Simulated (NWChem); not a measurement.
```json
[
 {"": "A", "SMILES": "[SH][Ba][SH]", "formula": "BaH2S2", "geometry optimised at": "PBE0/def2-SVP"},
 {"": "B", "SMILES": "[OH][ZrH2][OH]", "formula": "ZrH4O2", "geometry optimised at": "PBE0/def2-SVP"},
 {"": "C", "SMILES": "[TiH2]([OH])[OH]", "formula": "TiH4O2", "geometry optimised at": "PBE0/def2-SVP"},
 {"": "D", "SMILES": "[OH][GeH2][OH]", "formula": "GeH4O2", "geometry optimised at": "PBE0/def2-SVP"}
]
```

**Question.** Rank by static isotropic polarisability, lowest first, as NWChem gives it at B3LYP/def2-SVPD; def2 core potentials past Kr. Flexible species stand in one conformer each, which need not be the lowest.

**Answer.** D (40.0 bohr³), C (50.7 bohr³), B (56.2 bohr³), A (101.9 bohr³)
